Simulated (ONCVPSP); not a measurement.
Scattering properties, ONCV potential for Sb (Z = 51)

* Element: Sb (Z = 51)
* Generator: ONCVPSP 4.0.1
* Type: optimised norm-conserving Vanderbilt (ONCV)
* Functional: PBEsol
* Relativity: scalar-relativistic
* Frozen core: [Kr]
* Valence charge: 15
* Reference configuration: 4d10 5s2 5p3
* Partial waves: 5s: rc 2.05 bohr, ncon 4, nbas 8, qcut 3.3 1/bohr, 2 projectors, debl 0.5 Ha; 5p: rc 2.35 bohr, ncon 4, nbas 8, qcut 3.2 1/bohr, 2 projectors, debl 1.5 Ha; 4d: rc 0.95 bohr, ncon 4, nbas 9, qcut 8.5 1/bohr, local
* Local potential: the d channel
* Core correction: Teter function, fcfact 4.75, rcfact 1.5

The phase is arctan(r·R′/R) of the radial function R(r), unwrapped; energies in Ha, scanned from -3 to 5 Ha. A pole is an energy at which the radial function vanishes at the test radius. The pseudo phase is shifted by a multiple of π to meet the all-electron one at the reference energy, and phase errors are pseudo minus all-electron; the curves can meet again beyond the range given. Levels narrower than the energy grid can be missing from the lists of poles.

| channel | radius (bohr) | reference energy (Ha) | poles, all-electron | poles, pseudo | unbroken range about the reference energy with phases within 0.05 rad | phase error 1 Ha above the reference energy (rad) |
| --- | --- | --- | --- | --- | --- | --- |
| s | 2.08 | -0.47 | 1.21 | 1.21, 4.42 | below 2.8 | -0.000 |
| p | 2.38 | -0.18 | 1.15 | 1.15 | the whole range | +0.000 |
| d | 0.97 | -1.23 | 4.75 | 4.79 | the whole range | +0.000 |

Note: ghosts flagged at negative energy: s at -202.5 eV; GHOST(+) flagged for p at 1.23 eV, s at 121.7 eV. A true bound ghost makes a file unfit for plane-wave use.

Phases in the d channel:

| E (Ha) | all-electron | pseudo |
| --- | --- | --- |
| -2.98 | -0.218 | -0.219 |
| -2.54 | -0.460 | -0.461 |
| -2.10 | -0.672 | -0.672 |
| -1.66 | -0.845 | -0.845 |
| -1.22 | -0.981 | -0.981 |
| -0.78 | -1.088 | -1.088 |
| -0.34 | -1.173 | -1.173 |
| 0.10 | -1.241 | -1.241 |
| 0.54 | -1.297 | -1.297 |
| 0.98 | -1.344 | -1.344 |
| 1.42 | -1.384 | -1.383 |
| 1.86 | -1.418 | -1.417 |
| 2.30 | -1.448 | -1.447 |
| 2.74 | -1.475 | -1.474 |
| 3.18 | -1.499 | -1.498 |
| 3.62 | -1.521 | -1.520 |
| 4.06 | -1.541 | -1.540 |
| 4.50 | -1.560 | -1.559 |
| 4.94 | -1.578 | -1.577 |

Cost: the ONCVPSP run behind this took 4.3 s (wall time) on one thread (processor not recorded).
